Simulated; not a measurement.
Candidate structures and what became of them. C2H12Si3, drawn as C[C@H]([SiH3])[SiH2][SiH3]. Multiplicity 1 throughout.

Atoms are numbered as in this geometry, which each start damages in one way:

```xyz
17

C     -0.6904    -1.3721    -0.6629
C     -0.6060    -0.2644     0.3852
Si    -2.2536     0.6134     0.5464
Si     0.7089     0.9933    -0.0699
Si     2.7318     0.0465    -0.0214
H     -0.9352    -0.9532    -1.6630
H     -1.4739    -2.1068    -0.3792
H      0.2769    -1.9136    -0.7269
H     -0.3463    -0.7077     1.3694
H     -2.1552     1.6579     1.5768
H     -3.2886    -0.3566     0.9331
H     -2.6131     1.2257    -0.7414
H      0.4426     1.5223    -1.4158
H      0.6824     2.0976     0.9007
H      2.7912    -1.0326    -1.0182
H      2.9759    -0.5079     1.3183
H      3.7525     1.0583    -0.3313
```
Charge 0, spin multiplicity 1.

Level of theory: PBE/def2-TZVP, restricted.

```tsv
	start	first stationary point	final structure	point group	ΔE (kcal/mol)
A	H16 moved onto Si3	very flat minimum	complex of C2H8Si2 + H4Si (closest contact H···H 2.8 Å), CC1[SiH2][SiH2]1.[SiH4]	C1	48.0
B	all coordinates scaled by 1.40	minimum	same bonds	C1	12.4
C	bond C1-C2 stretched by 1.4 A	minimum	same bonds	C1	12.4
D	all coordinates scaled by 1.20	minimum	same bonds	C1	12.4
E	all coordinates scaled by 0.85	minimum	same bonds	C1	12.4
F	positions of C1 and Si5 exchanged	minimum	C[SiH2]C([SiH3])[SiH3]	C1	0.0
```

ΔE is the electronic energy of the final structure above the lowest one found. Bonds are judged by distance (1.2 times the sum of covalent radii, 1.32 for bridging hydrogen, 1.5 where pieces are held stiffly; atoms across a flat four-ring of two O, N, S or halogen bridges, and doubly bridged s-block atoms, are not joined). An optimiser finds the nearest stationary point, so a lower structure may exist.
A: Distances between the pieces and their soft modes are only loosely converged.
